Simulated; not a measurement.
Reactions of ClH7OSi3, SMILES `O[Si]([SiH3])([SiH3])Cl`.

Computed with an electronic-structure code on PBE0-D4/def2-TZVP structures; ΔE is electronic, products minus reactants. CBS: MP2 limit from def2 TZ/QZ plus the TZ coupled-cluster correction, frozen cores. DFT in def2-TZVPP. def2 core potentials past Kr. For Br, Sn outer-core shells are correlated without core-valence functions, which leaves a few kJ/mol of doubt a bond. Scalar relativity is left out up to krypton. Each species was taken in one conformer, which may not be the lowest. Close contacts that the SMILES don't draw, and that count in the energies: Cl···B 2.33 Å in `B[Si](O)([SiH3])Cl`.

| reaction | B2PLYP (kJ/mol) | CCSD/CBS(def2) (kJ/mol) | r2SCAN-D4 (kJ/mol) |
| --- | --- | --- | --- |
| `O[Si]([SiH3])([SiH3])Cl` + `BNC(C)O` → `CC(O)N[SiH3]` + `B[Si](O)([SiH3])Cl` | 142 | 143 | 137 |
| `O[Si]([SiH3])([SiH3])Cl` + `[NH2][SnH3]` → `[SiH3][NH][SnH3]` + `O[SiH]([SiH3])Cl` | -61 | -64 | -50 |
| `O[Si]([SiH3])([SiH3])Cl` + `NC(N)=O` → `NC(=O)N[SiH3]` + `O[SiH]([SiH3])Cl` | -57 | -57 | -46 |
| `O[Si]([SiH3])([SiH3])Cl` + `FC(F)Br` → `O[Si]([SiH3])(Cl)Br` + `FC(F)[SiH3]` | -130 | -136 | -121 |

(1) Give the CCSD(T)/CBS values in the same order. (Best estimate.)

Largest T1 diagnostic: 0.014, for `NC(=O)N[SiH3]`.

Results:

(1) The calculation gave: 141, -60, -55, -132 kJ/mol.

Wall-clock times of runs on species here (5 to 14 atoms): PBE0-D4/def2-TZVPP single point (12 runs), 1.3 to 20 s each on 2 to 4 threads; CCSD(T)/def2-TZVPP single point (12 runs), 12 s to 5.3 min each on 2 to 4 threads, plus one NVIDIA H100 GPU for one of the runs. They ran on various AMD EPYC and Arm Neoverse processors (where recorded). Some hosts and some GPUs were shared, so the times are rough. The program was a development build.
